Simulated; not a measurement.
Reactions of CH$_{5}$PSSi, SMILES `P[SiH]1CS1`.

Isolated molecules relaxed with PBE0-D4/def2-TZVP; ΔE leaves out vibrations. CCSD(T)/CBS is the MP2 limit (def2-TZVPP, def2-QZVPP) plus CCSD(T) − MP2 in def2-TZVPP, frozen cores. This one scheme is used for every species. DFT in def2-TZVPP. def2 core potentials past Kr. For Ge, I outer-core shells are correlated without core-valence functions, which leaves a few kJ/mol of doubt a bond. Scalar relativity is left out up to krypton. Each species was taken in one conformer, which may not be the lowest.

| reaction | r2SCAN-D4 (eV) | HF/CBS(def2) (eV) | ωB97X-V (eV) | PBE0-D4 (eV) |
| --- | --- | --- | --- | --- |
| `P[SiH]1CS1` + `C[SiH2]O` → `O[SiH]1CS1` + `C[SiH2]P` | -0.07 | -0.08 | -0.07 | -0.06 |
| `P[SiH]1CS1` + `CCO[SiH3]` → `CCO[SiH2]P` + `C1[SiH2]S1` | 0.04 | 0.03 | 0.03 | 0.05 |
| `P[SiH]1CS1` + `CN[SiH2]F` → `F[SiH2]NP` + `C[SiH]1CS1` | -0.37 | -0.54 | -0.41 | -0.32 |
| `P[SiH]1CS1` + `CO[SiH2]C` → `C[SiH]1CS1` + `C[SiH2]OP` | -0.64 | -0.84 | -0.68 | -0.58 |
| `P[SiH]1CS1` + HI → `I[SiH]1CS1` + PH₃ | -0.61 | -0.73 | -0.62 | -0.60 |
| `P[SiH]1CS1` + `N#[C][GeH2][SH]` → `N#C[SiH]1CS1` + `[PH2][GeH2][SH]` | -0.18 | -0.14 | -0.12 | -0.14 |
| `P[SiH]1CS1` + `[NH2][GeH2][CH2][SiH3]` → `[SiH3][CH2][GeH2][PH2]` + `N[SiH]1CS1` | -0.62 | -0.70 | -0.60 | -0.59 |
| `P[SiH]1CS1` + `N[SiH](O)F` → `N[SiH](F)P` + `O[SiH]1CS1` | 0.21 | 0.20 | 0.17 | 0.21 |
| `P[SiH]1CS1` + `OCS` → `OCSP` + `C1[SiH2]S1` | 0.08 | 0.06 | 0.09 | 0.11 |
| `P[SiH]1CS1` + `CB(N)F` → `F[SiH]1CS1` + `CB(N)P` | 0.25 | 0.21 | 0.22 | 0.30 |

(1) Give the CCSD(T)/CBS values in the same order. (Best estimate.)

Largest T1 diagnostic: 0.014, for `N#C[SiH]1CS1`.

Answers

(1) The calculation gave: -0.05, 0.04, -0.41, -0.70, -0.67, -0.14, -0.61, 0.22, 0.09, 0.20 eV.

Wall-clock times of runs on species here (2 to 14 atoms): PBE0-D4/def2-TZVPP single point (28 runs), 0.35 to 8.5 s each; wB97X-V/def2-TZVPP single point (28 runs), 0.9 to 22 s each; PBE0-D4/def2-TZVP relaxation (28 runs), 2 to 86 s each; PBE0-D4/def2-TZVP vibrational analysis (25 runs), 3.6 s to 4.6 min each. They ran on 2 to 4 threads of various AMD EPYC, Arm Neoverse and Intel Xeon processors (where recorded). Some hosts were shared, so the times are rough. The program was a development build.
